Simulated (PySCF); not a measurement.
Lowest singlet excitation (eV) of eight silicon and germanium compounds: TDA-PBE beside TDA-CAM-B3LYP, computed with PySCF for isolated molecules in the bases named; differences from unrounded values. The eight are the first of their class met in an unordered collection, after screening for sound electronic states; none was chosen by its value. Each molecule has one DFT geometry for both levels.

```tsv
molecule	basis	TDA-CAM-B3LYP	TDA-PBE	difference
ClGeH₆NSi, SMILES N[Si@@H](Cl)[GeH3]	def2-SVPD	6.76	5.86	-0.89
C2H9ClSi3, SMILES C[Si@@H]1C[SiH2][Si@@H]1Cl	def2-SVPD	4.96	4.46	-0.50
C₂H₃Cl₂FSi, SMILES F/C(=C/Cl)[SiH2]Cl	def2-SVPD	6.07	5.20	-0.88
ClF₂H₃Si₂, SMILES F[SiH](F)[SiH2]Cl	def2-SVPD	6.26	5.52	-0.74
CH8F2Si3, SMILES [SiH2]([Si@@H](F)[SiH3])CF	def2-SVPD	5.87	5.23	-0.64
methyl(methylsilylmethoxy)silane (C3H12OSi2), SMILES C[SiH2]CO[SiH2]C	def2-SVPD	7.34	6.20	-1.15
C2H10OSi3, SMILES O[Si@@H]1C[C@H]([SiH3])[SiH2]1	def2-SVPD	5.94	5.24	-0.71
C₃H₇NSi, SMILES CC1=NC[SiH2]1	def2-SVPD	4.50	4.22	-0.29
```

TDA-PBE lies below TDA-CAM-B3LYP in 8 and above it in 0 of the eight; the mean signed difference is -0.73 and the largest -1.15 eV.
